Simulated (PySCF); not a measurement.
H₃BF₃N, charge -2, singlet, at the geometry of the source list (a state made from the parent by changing its charge) (in this run its highest filled SCF level lies above zero, so its values depend strongly on the basis, on diffuse functions most of all); HF/def2-SVP (PySCF).

PySCF was given this input:
```python
from pyscf import gto, scf

mol = gto.M(
    atom='''
B    -0.104500    0.529800    0.669800
F     1.153000    0.886400    1.006100
F    -0.732100   -0.228200    1.593500
F    -0.854300    1.538300    0.177300
N     0.105400   -0.534300   -0.675500
H    -0.511300   -0.228500   -1.423200
H    -0.133000   -1.476200   -0.377300
H     1.076800   -0.487300   -0.970700
''',
    basis='def2-svp',
    charge=-2,
    spin=0,
    verbose=5,
)

mf = scf.RHF(mol)
mf.kernel()
```

The log (banner, timings and long lists left out):

```
PySCF version 2.14.0

[INPUT] verbose = 5
[INPUT] max_memory = 4000
[INPUT] num. atoms = 8
[INPUT] num. electrons = 44
[INPUT] charge = -2
[INPUT] spin (= nelec alpha-beta = 2S) = 0
[INPUT] symmetry False subgroup None
[INPUT] Mole.unit = angstrom
[INPUT] Symbol           X                Y                Z      unit          X                Y                Z       unit  Magmom
[...]
[INPUT] ---------------- BASIS SET ----------------
[INPUT] l, kappa, [nprim/nctr], expnt,             c_1 c_2 ...
[INPUT] H
[...]
                                1.9622572         0.13796524
                                0.44453796        0.47831935
[...]
[INPUT] F
[...]
                                435.4193912       -0.039904258866
                                98.843328866      -0.17912768038
                                27.485198001      -0.46758090825
                                8.5405498171      -0.4465313102
[...]
                                4.9872339257      -0.23754317067
                                1.3491613954      -0.51287353587
[...]
[INPUT] B
[...]
                                126.26464843      -0.041565520771
                                28.620600763      -0.18299816983
                                7.879372271       -0.46540391866
                                2.4088857172      -0.44173884791
[...]
                                1.2499157866      -0.19895775769
                                0.3387167635      -0.50850202618
[...]
[INPUT] N
[...]
                                257.64812677      -0.040221581118
                                58.458245853      -0.1793114499
                                16.198367905      -0.46376317823
                                5.0052600809      -0.44171422662
[...]
                                2.9257372874      -0.21807045028
                                0.79927750754     -0.51294466049
[...]
nuclear repulsion = 191.968887723758
number of shells = 39
number of NR pGTOs = 141
number of NR cGTOs = 85
basis = def2-svp
ecp = {}

******** <class 'pyscf.scf.hf.RHF'> ********
method = RHF
initial guess = minao
damping factor = 0
level_shift factor = 0
DIIS = <class 'pyscf.scf.diis.CDIIS'>
diis_start_cycle = 1
diis_space = 8
diis_damp = 0
SCF conv_tol = 1e-09
SCF conv_tol_grad = None
SCF max_cycles = 50
direct_scf = True
direct_scf_tol = 1e-13
Set gradient conv threshold to 3.16228e-05
Initial guess from minao.
[...]
  -0.25528798  -0.25527983  -0.22681715  -0.20047984  -0.20045762
  -0.08474397   0.35420537   0.61006666   0.62951394   0.62951629
   0.70684116   0.70684762   0.76677861   0.89391426   1.06940471
   1.0761717    1.07622356   1.23259011   1.23262438   1.27756677
   1.4885842    1.488586     1.5279064    1.68518879   1.68519774
   1.73779205   1.74348094   1.74349432   1.88683038   1.91638776
   1.91640534   1.99622857   1.99623928   2.01730275   2.09922812
   2.11774407   2.1177781    2.18649206   2.26859181   2.26860299
   2.29332755   2.47249332   2.48638494   2.48642268   2.66467136
   2.66467914   2.77603229   2.91972465   2.91978643   3.1655998
   3.56398472   3.56401324   3.78556569   3.79918339   3.82806994
   3.82807853   3.83252968   3.83830684   3.83831846   3.89572375
   4.05891594   4.05894648   4.12302554   4.14149957   4.14151264
   4.43453213   4.4345557    4.62488001   4.6248854    4.63242461]
E1 = -926.5238249026737  E2 = 355.92244854886695  Ecoul = 398.2398141346479  Exc = -42.31736558578092
cycle= 10 E= -378.632488630048  delta_E= -2.8e-10  |g|= 3.79e-06  |ddm|= 0.000172
[...]
  mo_energy =
[-25.88564455 -25.88562703 -25.88561787 -15.11541612  -7.32766284
  -1.2197282   -1.17155288  -1.17152537  -0.73598322  -0.42739929
  -0.37288589  -0.37287643  -0.33502771  -0.28182979  -0.28182383
  -0.25528822  -0.25528007  -0.22681733  -0.20048031  -0.2004581
  -0.08474419   0.35420533   0.61006679   0.62951371   0.62951606
   0.70684103   0.70684749   0.76677838   0.89391371   1.06940426
   1.07617126   1.07622313   1.23258984   1.23262411   1.27756667
   1.48858381   1.48858561   1.52790627   1.68518847   1.68519742
   1.73779193   1.74348089   1.74349428   1.88683015   1.91638755
   1.91640513   1.99622848   1.99623919   2.01730264   2.09922784
   2.11774378   2.1177778    2.18649193   2.26859174   2.26860291
   2.29332738   2.47249306   2.4863845    2.48642223   2.66467112
   2.6646789    2.77603204   2.9197244    2.91978618   3.16559956
   3.56398439   3.56401291   3.78556543   3.79918322   3.82806979
   3.82807838   3.83252953   3.83830668   3.8383183    3.89572355
   4.05891571   4.05894625   4.12302537   4.14149927   4.14151234
   4.43453194   4.43455551   4.62487982   4.62488522   4.63242441]
E1 = -926.5238324879299  E2 = 355.922456134109  Ecoul = 398.23982209867427  Exc = -42.31736596456528
Extra cycle  E= -378.632488630063  delta_E= -1.42e-11  |g|= 1.75e-06  |ddm|= 2.59e-05
converged SCF energy = -378.632488630063
```
